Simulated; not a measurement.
All-electron atom: Sr IV in [Ar] 3d10 4s2 4p5. Calculated with a radial shooting solver on a logarithmic mesh with Libxc functionals: scalar-relativistic Kohn-Sham, PBEsol, spin-polarised, spherical densities, finite nucleus; open shells are filled with parallel spins first (spin-orbit coupling, left out, can overturn this in heavy ions); Fermi nuclear charge, rms radius 4.224 fm.

X-ray form factor f0, the Fourier transform of the density (f0(0) = 35):

sin(theta)/lambda (1/angstrom),f0 (electrons)
0.05,34.598
0.1,33.465
0.15,31.795
0.2,29.834
0.25,27.808
0.3,25.875
0.4,22.551
0.5,19.905
0.6,17.673
0.8,13.844
1,10.797
1.25,8.235
1.5,6.769
2,5.312

Run time: the calculation behind this took 0.21 s of wall time on one thread (processor not recorded).
